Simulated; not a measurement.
**Abstraction of H: GeH3F + SiH(CC)F2 → GeH2F + C2H2F2Si**

Species: GeH3F (fluorogermane) `[F][GeH3]`, singlet; SiH(CC)F2, doublet; GeH2F `[F][GeH2]`, doublet; C2H2F2Si `C#C[SiH](F)F`, singlet. A radical takes H: the energy is the difference in strength between the Ge–H bond broken and the C–H bond made.

Shapes, held fixed at every level: PBE0-D4/def2-TZVP. Programs: an electronic-structure code. The zero-point and thermal change to 298 K, harmonic and unscaled (PBE0-D4/def2-TZVP), is +5.4 kJ/mol.

Q: Estimate ΔH(298 K) of this reaction.

A: B2PLYP/def2-TZVPP gives ΔH(298 K) = -206.3 kJ/mol; the levels span -209.5 to -137.2. The median of the levels is -204.6. No measured value is set beside it here. Spin contamination: SiH(CC)F2 (⟨S²⟩ up to 1.18). Open shells run unrestricted. Relativity is left out for Ge. Outer-core shells of Ge are correlated, in sets that cover them unevenly.

| level | kind | ΔH(298 K) (kJ/mol) |
| --- | --- | --- |
| HF/def2-SVP | Hartree–Fock | -137.2 |
| PBE-D4/def2-TZVPP | GGA | -209.5 |
| r2SCAN-D4/def2-TZVPP | meta-GGA | -194.9 |
| B3LYP-D4/def2-TZVPP | global hybrid | -208.4 |
| PBE0-D4/def2-TZVPP | global hybrid | -204.6 |
| r2SCAN0-D4/def2-TZVPP | global hybrid | -193.1 |
| B2PLYP/def2-TZVPP | double hybrid | -206.3 |

Cost: 32 timed runs behind this (inputs of 4 to 7 atoms) took 1.4 to 67 s of wall time each (median 3.5 s), on 2 to 4 threads (processor not recorded). Of these: PBE-D4/def2-TZVPP single point (4 runs), 1.4 to 9.5 s each; PBE0-D4/def2-TZVP vibrational analysis (4 runs), 15 to 67 s each. Each time covers all that its run computed. The program was a development build.
